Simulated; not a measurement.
Species: the americium ion Am+. Configuration: [Hg] 5f7 6p4 7s1 6f2 (not the ground configuration).

Method: Dirac Kohn-Sham, PBEsol, spin-unpolarised, spherical densities, finite nucleus; open shells are shared between the two j in proportion to 2j + 1; Fermi nuclear charge, rms radius 5.9048 fm; computed with a radial shooting solver on a logarithmic mesh with Libxc functionals.

Energy parts (eV):
part                       energy
total                  -829564.62
kinetic                1032451.10
electron-nucleus      -2154762.57
Hartree                 306351.62
exchange-correlation    -13604.77

Orbitals (lengths in bohr, moments of r in powers of bohr; r(max) is where P^2 peaks; r(90%) holds 90 % of the orbital's charge):
orbital	occ.	eigenvalue (eV)	r(90%)	<1/r>	<r>	r(max)
1s1/2	2	-125059.7	0.0242	129.7	0.01302	0.007667
2s1/2	2	-23662.79	0.0854	33.05	0.05381	0.04624
2p1/2	2	-22874.61	0.0737	33.07	0.04334	0.03266
2p3/2	4	-18382.69	0.0878	23.65	0.05398	0.04199
3s1/2	2	-6049.106	0.207	11.99	0.1403	0.1307
3p1/2	2	-5683.054	0.199	11.91	0.1314	0.1206
3p3/2	4	-4639.424	0.226	9.415	0.1505	0.1391
3d3/2	4	-4054.476	0.201	9.320	0.1295	0.1067
3d5/2	6	-3846.474	0.209	8.834	0.1351	0.1115
4s1/2	2	-1583.781	0.435	5.145	0.3040	0.2904
4p1/2	2	-1415.859	0.437	5.040	0.3015	0.2858
4p3/2	4	-1139.282	0.489	4.182	0.3389	0.3213
4d3/2	4	-870.7478	0.495	4.006	0.3342	0.3085
4d5/2	6	-820.3988	0.510	3.835	0.3452	0.3185
4f5/2	6	-466.7813	0.512	3.581	0.3314	0.2687
4f7/2	8	-453.2981	0.519	3.517	0.3367	0.2731
5s1/2	2	-371.2657	0.885	2.308	0.6271	0.5979
5p1/2	2	-304.1898	0.924	2.197	0.6495	0.6128
5p3/2	4	-236.0802	1.04	1.874	0.7294	0.6855
5d3/2	4	-137.4116	1.18	1.652	0.8092	0.7348
5d5/2	6	-127.2772	1.22	1.586	0.8372	0.7583
5f5/2	3	-23.1962	1.95	1.074	1.231	0.9449
5f7/2	4	-21.9321	2.01	1.047	1.263	0.9637
6s1/2	2	-70.7153	1.94	0.9760	1.371	1.263
6p1/2	1.33333	-50.7369	2.17	0.8727	1.515	1.369
6p3/2	2.66667	-39.1747	2.48	0.7438	1.734	1.560
6d3/2	0	-16.3846	3.52	0.5351	2.374	2.012
6d5/2	0	-15.3911	3.66	0.5126	2.471	2.092
6f5/2	0.857143	-3.2141	9.30	0.1942	6.271	5.458
6f7/2	1.14286	-3.1846	9.37	0.1925	6.333	5.526
7s1/2	1	-15.5985	4.54	0.3993	3.196	2.908
7p1/2	0	-10.9955	5.40	0.3365	3.768	3.389
7p3/2	0	-9.2472	6.10	0.2942	4.271	3.867

The highest occupied level is 6f7/2 at -3.185 eV. The configuration is held as typed, so some empty levels lie below it. The density falls to 0.001 e/bohr^3 at r = 5.64 bohr. Summed over all electrons, <r^2> = 147.9 bohr^2, which gives a Langevin (diamagnetic) susceptibility term of -117 x 10^-6 cm^3/mol.

Time and hardware: the calculation behind this took 0.32 s of wall time on one thread (processor not recorded).
